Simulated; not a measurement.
Fm II, 99 electrons, occupied as [Rn] 5f(up 6.5, down 5.5) 7s(up 0.5, down 0.5) (fractional occupations, a model configuration).

All-electron calculation, non-relativistic Kohn-Sham, PBEsol, spin-polarised, spherical densities, point nucleus; relativity is left out, which matters for an element this heavy. Program: a radial shooting solver on a logarithmic mesh with Libxc functionals.

Energy parts (hartree):
| part | energy |
|---|---|
| total | -31281.7347 |
| kinetic | 31275.4147 |
| electron-nucleus | -74229.8191 |
| Hartree | 12166.6494 |
| exchange-correlation | -493.9797 |

Orbitals (lengths in bohr, moments of r in powers of bohr; r(max) is where P^2 peaks):
\begin{tabular}{lrrr}
orbital & occ. & eigenvalue (hartree) & r(max) \\ \hline
1s up & 1 & -4388.880 & 0.01004 \\
1s down & 1 & -4388.880 & 0.01004 \\
2s up & 1 & -774.2079 & 0.05419 \\
2s down & 1 & -774.2072 & 0.05419 \\
2p up & 3 & -751.2580 & 0.04189 \\
2p down & 3 & -751.2575 & 0.04189 \\
3s up & 1 & -200.4172 & 0.1457 \\
3s down & 1 & -200.4100 & 0.1457 \\
3p up & 3 & -188.9650 & 0.1363 \\
3p down & 3 & -188.9583 & 0.1363 \\
3d up & 5 & -167.5441 & 0.1058 \\
3d down & 5 & -167.5390 & 0.1058 \\
4s up & 1 & -52.68773 & 0.3144 \\
4s down & 1 & -52.68449 & 0.3144 \\
4p up & 3 & -47.24010 & 0.3103 \\
4p down & 3 & -47.23670 & 0.3103 \\
4d up & 5 & -37.03291 & 0.2966 \\
4d down & 5 & -37.02900 & 0.2966 \\
4f up & 7 & -22.75547 & 0.2473 \\
4f down & 7 & -22.74967 & 0.2473 \\
5s up & 1 & -11.57050 & 0.6319 \\
5s down & 1 & -11.54838 & 0.6318 \\
5p up & 3 & -9.34748 & 0.6469 \\
5p down & 3 & -9.32478 & 0.6468 \\
5d up & 5 & -5.39744 & 0.6828 \\
5d down & 5 & -5.37379 & 0.6826 \\
6s up & 1 & -1.66769 & 1.365 \\
6s down & 1 & -1.65462 & 1.368 \\
6p up & 3 & -1.06984 & 1.500 \\
6p down & 3 & -1.05984 & 1.503 \\
5f up & 6.5 & -0.74449 & 0.7934 \\
5f down & 5.5 & -0.72241 & 0.7933 \\
7s up & 0.5 & -0.28921 & 3.688 \\
7s down & 0.5 & -0.28824 & 3.699 \\
\end{tabular}

The highest occupied level is 7s down at -7.843 eV. Spin moment in Bohr magnetons: 1. Virial ratio -V/T = 2.00020. The spin density at the nucleus is 0.0700 e/bohr^3 (1s 0.0002, 2s -0.0939, 3s -0.1587, 4s -0.0553, 5s -0.5128, 6s 0.8584, 7s 0.0321). The density falls to 0.001 e/bohr^3 at r = 4.61 bohr.

The run behind this needed 0.32 s on one thread (processor not recorded).
